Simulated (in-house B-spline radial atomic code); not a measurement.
Whole-atom quantities along the 86-electron series, configuration [Xe] 4f14 5d10 5f6 6s2. Computed with a radial B-spline atomic code at the basis-set limit: non-relativistic Hartree-Fock, average of the configuration, point nuclei.

For ions that NIST doesn't list, the configuration is carried over from the isoelectronic series.

This level leaves out relativity, spin-orbit splitting included, which matters for heavy ions.

| ion | Z | E/Z² (Eh) | Σ<r²> (bohr²) | n(0)/Z³ (bohr⁻³) | Lamb diamagnetic shielding (ppm) | repulsion over attraction |
| --- | --- | --- | --- | --- | --- | --- |
| Md15+ | 101 | -3.1334 | 21.083 | 0.72417 | 13169.9 | 0.14691 |
| No16+ | 102 | -3.144 | 20.115 | 0.72443 | 13331.2 | 0.14601 |
| Lr17+ | 103 | -3.1545 | 19.225 | 0.72468 | 13492.4 | 0.14511 |
| Rf18+ | 104 | -3.1648 | 18.402 | 0.72493 | 13653.6 | 0.1442 |
| Db19+ | 105 | -3.175 | 17.638 | 0.72518 | 13814.7 | 0.1433 |
| Sg20+ | 106 | -3.185 | 16.928 | 0.72542 | 13975.7 | 0.1424 |
| Bh21+ | 107 | -3.1949 | 16.266 | 0.72566 | 14136.7 | 0.1415 |
| Hs22+ | 108 | ? | ? | ? | ? | ? |
| Mt23+ | 109 | -3.2144 | 15.065 | 0.72613 | 14458.5 | 0.13972 |
| Ds24+ | 110 | -3.2239 | 14.52 | 0.72636 | 14619.3 | 0.13884 |
| Rg25+ | 111 | -3.2333 | 14.007 | 0.72659 | 14780.1 | 0.13796 |
| Cn26+ | 112 | -3.2425 | 13.523 | 0.72681 | 14940.9 | 0.13709 |
| Fl28+ | 114 | -3.2607 | 12.634 | 0.72725 | 15262.3 | 0.13537 |
| Mc29+ | 115 | ? | ? | ? | ? | ? |
| Lv30+ | 116 | -3.2784 | 11.837 | 0.72768 | 15583.6 | 0.13367 |
| Ts31+ | 117 | ? | ? | ? | ? | ? |
| Og32+ | 118 | -3.2956 | 11.119 | 0.7281 | 15904.8 | 0.13199 |

Task: Fill in the row of Hs22+.

Result: E/Z² (Eh): -3.2047; Σ<r²> (bohr²): 15.646; n(0)/Z³ (bohr⁻³): 0.7259; Lamb diamagnetic shielding (ppm): 14297.6; repulsion over attraction: 0.14061.

Task: Fill in the row of Mc29+.

Result: E/Z² (Eh): -3.2696; Σ<r²> (bohr²): 12.225; n(0)/Z³ (bohr⁻³): 0.72747; Lamb diamagnetic shielding (ppm): 15422.9; repulsion over attraction: 0.13451.

Task: Fill in the row of Ts31+.

Result: E/Z² (Eh): -3.287; Σ<r²> (bohr²): 11.469; n(0)/Z³ (bohr⁻³): 0.72789; Lamb diamagnetic shielding (ppm): 15744.2; repulsion over attraction: 0.13283.

Task: With what power of Z does the column «Σ<r²> (bohr²)» change over this range?

Result: A fit of the logarithm of its size against log Z from Z = 101 to 118 has slope -4.09. Unscreened non-relativistic hydrogenic orbitals would give -2.

Timing: 17 timed runs behind this needed 0.07 to 0.28 s of wall time each (median 0.13 s), on one thread (processor not recorded).
